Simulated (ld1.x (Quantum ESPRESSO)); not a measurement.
# Ir (Z = 77): PAW pseudisation with PBE, scalar-relativistic reference atom.

Ir (Z = 77), PAW, made with ld1.x (Quantum ESPRESSO) 7.5 (PBE, scalar-relativistic). Core [Kr] 4d10, reference 4f14 5s2 5p6 5d7 6s1.5 6p0.5. Waves: 5s (bound): rcut 1.25, rcutus 1.45 bohr; 6s (bound): rcut 1.25, rcutus 1.45 bohr; 5p (bound): rcut 1.50, rcutus 1.75 bohr; 6p (bound): rcut 1.50, rcutus 1.75 bohr; 5d (bound): rcut 1.85, rcutus 2.00 bohr; 5d channel at -0.2 Ry: rcut 1.85, rcutus 2.00 bohr; 4f (bound): rcut 0.55, rcutus 0.80 bohr; 4f channel at -2.4 Ry: rcut 0.55, rcutus 0.80 bohr. Local part: all-electron potential smoothed inside 1.15 bohr (lloc = -1). Core correction: Bessel-smoothed model core, default radius (core density twice the valence density). Augmentation charge: GAUSS, radius 0.55 bohr.

All-electron outer shells of the reference configuration (PBE, scalar-relativistic, ld1.x):

| shell | level (eV) | outermost node (bohr) | outermost maximum (bohr) |
| --- | --- | --- | --- |
| 4p | -497.85 | 0.23 | 0.42 |
| 4d | -291.98 | 0.21 | 0.42 |
| 5s | -98.99 | 0.50 | 0.89 |
| 4f | -63.18 | – | 0.39 |
| 5p | -55.71 | 0.54 | 1.01 |
| 5d | -8.09 | 0.59 | 1.29 |
| 6s | -7.03 | 1.17 | 2.38 |
| 6p | -1.71 | 1.39 | 3.38 |

Does the generator finish with these settings?

Yes, a potential is produced and its reference levels are reproduced.

Is the overlap operator S = 1 + Σ q|β⟩⟨β| positive definite (Bessel basis up to 400 Ry)?

No: its lowest eigenvalue is -0.074, in the p channel, so the generalised eigenproblem breaks down once the basis is large enough.

Its largest configuration-test error is -93 meV (4f14 5s2 5p6 5d7 6s0 6p0). Test run stopped at test 4 of 7 (negative rho).

The ghost test of this file was not conclusive. Its overlap operator is not positive definite in a basis up to 400 Ry (lowest eigenvalue p -0.07), so the file is unfit for use: the generalised eigenproblem breaks down once the basis is large enough, and its test numbers describe a broken file.

Time and hardware: the calculation behind this took 1.9 s on one thread (processor not recorded).
